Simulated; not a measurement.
Mulliken charges of CH$_{2}$BF$_{2}$N (`FB1NC1F`) from r2SCAN/def2-TZVPP (PBE0-D4/def2-TZVP geometry).

| atom | x (Å) | y (Å) | z (Å) | charge (e) |
| --- | --- | --- | --- | --- |
| F1 | -2.223 | 0.252 | 0.384 | -0.277 |
| B2 | -0.936 | 0.145 | 0.167 | 0.325 |
| N3 | 0.291 | 0.403 | 0.679 | -0.191 |
| C4 | 0.329 | -0.274 | -0.597 | 0.131 |
| F5 | 0.783 | -1.575 | -0.554 | -0.237 |
| H6 | 0.998 | 0.752 | 1.304 | 0.176 |
| H7 | 0.820 | 0.229 | -1.428 | 0.073 |

Q: By hand: the dipole of these point charges (1 e Å = 4.8032 D).

A: Σ q r = (0.349, 0.387, -0.003) e Å, of length 0.521 e Å = 2.50 D.

Q: How does the dipole of the full density compare? (Estimate.)

A: Computed: (0.228, 0.404, 0.132) e Å, 2.32 D; the point charges give 1.08 times that, at 20° from its direction.

Point charges leave out the atoms' own dipoles, such as those of lone pairs, and Mulliken's split depends on the basis, so the two needn't agree.

Wall times of runs on this molecule (7 atoms): PBE0-D4/def2-TZVPP single point, 2.6 s; PBE0-D4/def2-TZVP relaxation, 32 s; PBE0-D4/def2-TZVP vibrational analysis, 89 s. They ran on 2 threads of Arm Neoverse V1. The hosts were shared with other jobs. The program was a development build.
